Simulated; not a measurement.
Task: These are the eigenvalues of the occupied orbitals of an atom or ion with whole-number occupations (eV). All-electron calculation, non-relativistic Kohn-Sham, LB94 model potential, spin-polarised, spherical densities, point nucleus. Program: a radial shooting solver on a logarithmic mesh with Libxc functionals.

orbital  eigenvalue
1s up     -118539.5
1s down   -118538.9
2s up     -21937.64
2s down   -21937.32
2p up     -21330.21
2p down   -21329.96
3s up     -6585.866
3s down   -6585.588
3p up     -6282.076
3p down   -6281.829
3d up     -5713.887
3d down   -5713.666
4s down   -2595.909
4s up     -2595.724
4p down   -2450.769
4p up     -2450.549
4d down   -2179.604
4d up     -2179.360
4f down   -1803.217
4f up     -1803.042
5s up     -1378.169

Which element is it, and in what charge state? The configuration may be excited. Open shells, if any, are filled with parallel spins first.

Result: Z = 99, einsteinium, charge +38: Es38+ in [Kr] 4d10 4f14 5s1. The list shows which subshells hold electrons but not how many an open one holds; the 1s level, -4356.2 hartree, gives Z - s = 93.3 by -(Z - s)^2/2, which with screening narrows Z to a few neighbours, and the depths of the outer levels then fix element, charge and occupations together.

Timing: the run behind this took 0.24 s of wall time on one thread (processor not recorded).
